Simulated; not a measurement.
Input (wB97X-V/def2-TZVP):

Input:
```yaml
crystal:
  periodic: [false, false, false]
  atoms:
    - {symbol: Re, position_ang: [0.00000000, 0.00000000, 0.00000000]}
    - {symbol: F, position_ang: [-0.00000000, -0.00000000, -1.92957506]}
    - {symbol: F, position_ang: [0.00000000, 0.00000000, 1.92957506]}
basis:
  gaussian:
    orbitals: def2-TZVP
hamiltonian:
  xc: {name: wB97X-V}
magnetization: {spin_polarized: true, initial_magnetization: 5}
relax: {f_tol: 0.003, max_steps: 100}
```

End of the output:

```
135 factors; integrals over basis functions are off by at most 1.6e-5 eV
mean field: 0.53 GiB planned
mean field evaluation 1: about -7560.4277 eV, gradient 3.0e1 eV
mean field evaluation 2: about -7558.4846 eV, gradient 4.3e1 eV
mean field evaluation 4: about -7563.4035 eV, gradient 8.6e-1 eV
mean field evaluation 8: about -7563.4356 eV, gradient 1.5e-2 eV
mean field evaluation 16: about -7563.4356 eV, gradient 2.6e-5 eV
mean field -7563.43562517 eV, -277.9511325443 hartree, gradient 2.6e-5 eV, S^2 8.754640; 0 other end points of the search recorded, 0 dependent functions left out
the calculation of the forces begins
reference -7563.43562575 eV, -277.9511325655 hartree; 19, 14 occupied and 83, 88 virtual orbitals, 669 factors
relax step   1: F+E_penalty+E_count = -7563.43562517 eV  Δ(F+E_penalty+E_count) = +0.000e0 eV  max|allowed force component| = 1.817e-1 eV/Å  Δτ_max = 0.0000 Å  (30 SCF iters, accepted)
these checks for a lower state are left out or cut short: starts, cluster_reference, orbital_swaps, neighbouring_geometries, increment
integrals: 0.04 GiB planned
669 factors; their error is unknown
integrals: 0.07 GiB planned
135 factors; integrals over basis functions are off by at most 1.6e-5 eV
mean field: 0.53 GiB planned
mean field -7563.43681196 eV, -277.9511761578 hartree, gradient 1.2e-5 eV, S^2 8.754596; 0 other end points of the search recorded, 0 dependent functions left out
the calculation of the forces begins
reference -7563.43681255 eV, -277.9511761797 hartree; 19, 14 occupied and 83, 88 virtual orbitals, 669 factors
relax step   2: F+E_penalty+E_count = -7563.43681196 eV  Δ(F+E_penalty+E_count) = -1.187e-3 eV  max|allowed force component| = 6.471e-3 eV/Å  Δτ_max = 0.0067 Å  (32 SCF iters, accepted)
these checks for a lower state are left out or cut short: starts, cluster_reference, orbital_swaps, neighbouring_geometries, increment
integrals: 0.04 GiB planned
669 factors; their error is unknown
integrals: 0.07 GiB planned
135 factors; integrals over basis functions are off by at most 1.6e-5 eV
mean field: 0.53 GiB planned
mean field -7563.43681343 eV, -277.9511762119 hartree, gradient 1.2e-5 eV, S^2 8.754598; 0 other end points of the search recorded, 0 dependent functions left out
the calculation of the forces begins
reference -7563.43681402 eV, -277.9511762338 hartree; 19, 14 occupied and 83, 88 virtual orbitals, 669 factors
relax step   3: F+E_penalty+E_count = -7563.43681343 eV  Δ(F+E_penalty+E_count) = -1.471e-6 eV  max|allowed force component| = 3.300e-5 eV/Å  Δτ_max = 0.0002 Å  (24 SCF iters, accepted)
integrals: 0.04 GiB planned
669 factors; their error is unknown
integrals: 0.07 GiB planned
135 factors; integrals over basis functions are off by at most 1.6e-5 eV
mean field: 0.53 GiB planned
mean field evaluation 32: about -7560.4630 eV, gradient 3.0e1 eV
mean field -7563.43681343 eV, -277.9511762119 hartree, gradient 1.2e-5 eV, S^2 8.754598; 1 other end points of the search recorded, 0 dependent functions left out
the calculation of the forces begins
reference -7563.43681402 eV, -277.9511762338 hartree; 19, 14 occupied and 83, 88 virtual orbitals, 669 factors
Total energy: -7563.43681402 eV, -277.9511762338 hartree
Atom 0 at     0.000000     0.000000     0.000000 Å, force     0.000000    -0.000000    -0.000000 eV/Å
Atom 1 at    -0.000000    -0.000000    -1.923072 Å, force     0.000000     0.000000     0.000033 eV/Å
Atom 2 at    -0.000000    -0.000000     1.923072 Å, force     0.000000     0.000000    -0.000033 eV/Å
Dipole moment:    -0.000000    -0.000000     0.000000 e Å
```

The spin state was set by rule; other spins were not relaxed.
